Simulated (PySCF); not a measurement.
Series SiXY, Y = chloro, computed as singlets and as triplets. Gas-phase values, no solvent. One relaxed conformer stands for each flexible species; it need not be the lowest. Strings in code marks are SMILES.

Computed with PBE-D3(BJ)/def2-TZVP // PBE0-D3(BJ)/def2-TZVP (PySCF). 

```
species                                                                           dipole moment (D)
--------------------------------------------------------------------------------  -----------------
X = chloro, multiplicity 3 (`Cl[Si]Cl` (excited triplet))                                       ___
X = hydroxy, multiplicity 1 (`O[Si]Cl` (lower singlet; H–O–Si–Cl torsion 0°))                     –
X = silyl, multiplicity 3 (`[SiH3][Si]Cl` (excited triplet))                                   1.14
X = cyano, multiplicity 1 (`N#C[Si]Cl` (lower singlet))                                        2.65
X = cyano, multiplicity 3 (`N#C[Si]Cl` (excited triplet))                                      3.09
X = ethynyl, multiplicity 1 (`C#C[Si]Cl` (lower singlet))                                      1.76
X = ethynyl, multiplicity 3 (`C#C[Si]Cl` (excited triplet))                                    1.02
X = mercapto, multiplicity 1 (`[Si](S)Cl` (lower singlet; H–S–Si–Cl torsion 0°))                  –
X = vinyl, multiplicity 1 (`C=C[Si]Cl` (lower singlet; C–C–Si–Cl torsion 179°))                   –
X = vinyl, multiplicity 3 (`C=C[Si]Cl` (excited triplet; C–C–Si–Cl torsion 0°))                   –
X = isocyano, multiplicity 3 (`[C-]#[N+][Si]Cl` (excited triplet))                             2.67
X = H, multiplicity 3 (`Cl[SiH]` (excited triplet))                                             ___
```

What belongs in the gaps?


- X = chloro, multiplicity 3 (`Cl[Si]Cl` (excited triplet)), dipole moment (D): 0.54
- X = H, multiplicity 3 (`Cl[SiH]` (excited triplet)), dipole moment (D): 0.77
